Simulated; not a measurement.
Cost and result for the atomization energy of CH6GaSSb (`[SH][GaH][CH2][SbH2]`) (10 atoms, 9 bonds).

Cartesian coordinates in Å:
```
S -1.7499 2.0499 -0.2197
Ga -0.4763 0.3534 -0.8439
C -0.4390 -1.1530 0.3891
Sb 1.3473 -0.8285 1.5932
H -1.3693 2.8544 -1.2244
H 0.3715 0.4829 -2.1480
H -1.2897 -1.1910 1.0686
H -0.3137 -2.1222 -0.0938
H 2.4125 -1.2741 0.3293
H 1.5066 0.8282 1.1496
```

The species carries charge 0 and has multiplicity 1. Correlated methods include outer-core shells of Ga, Sb, which these sets cover unevenly. Scalar relativity is left out up to krypton. Sb: def2 effective core potential. All single points use the PBE0-D4/def2-TZVP geometry. It is one conformer, not always the lowest. Program: an electronic-structure code. All runs use 4 threads of an Arm Neoverse V1 on a shared host. Times are those of one run each, without the atoms' runs, and a repeat can differ threefold. Electronic energies, without spin–orbit coupling; frozen cores. CCSD(T)/CBS adds CCSD(T) − MP2 in def2-TZVPP to the MP2 limit, and its time is that of the two runs behind it. T1 = 0.014. With those shells the extrapolation isn't a true limit.

CCSD(T)/CBS is a level of theory with its own doubt, some kJ/mol a heavy atom from the limit and from the frozen cores, so smaller differences don't rank the functionals.

```csv
level,functions,wall time,atomization (kcal/mol),difference from CCSD(T)/CBS,per bond
revPBE-D4/def2-TZVPP,255,3.1 s,667.5,-14.6,-1.6
PBE-D4/def2-TZVPP (with forces),255,4.1 s,682.9,0.8,0.1
PBE0-D4/def2-TZVPP,255,6 s,674.4,-7.7,-0.9
BHLYP-D4/def2-TZVPP,255,6.5 s,661.0,-21.1,-2.3
CAM-B3LYP-D4/def2-TZVPP,255,7 s,676.6,-5.5,-0.6
r2SCAN-D4/def2-TZVPP (with forces),255,8.5 s,679.2,-2.9,-0.3
B2PLYP/def2-TZVPP,255,10 s,665.2,-16.9,-1.9
PBE-QIDH/def2-TZVPP,255,11 s,670.5,-11.6,-1.3
B97M-V/def2-TZVPP,255,16 s,687.7,5.6,0.6
CCSD(T)/def2-SVP,120,16 s,627.2,-54.9,-6.1
MP2/def2-QZVPP,478,37 s,671.7,-10.4,-1.2
CCSD(T)/def2-TZVPP,255,6.9 min,664.1,-18.0,-2.0
CCSD(T)/CBS(def2),–,7.5 min,682.1,0.0,0.0
```

From BLYP to BHLYP (50 % exact exchange), in def2-TZVPP and without D4, the atomization energy moves by −6.6 kcal/mol: exact exchange takes away binding that semilocal exchange gives to molecules. Leaving LDA and LC-ωPBE aside and taking each functional with its dispersion term where it has one, the values spread over 26.7 kcal/mol, from BHLYP-D4 to B97M-V. LDA lies +101.1 kcal/mol from PBE without D4, its usual overbinding. In def2-TZVPP, CCSD(T) changes the Hartree–Fock value by +191.6 kcal/mol (the triples alone add +11.5 kcal/mol) and MP2 changes it by +188.6 kcal/mol; breaking electron pairs costs correlation energy, which Hartree–Fock lacks.
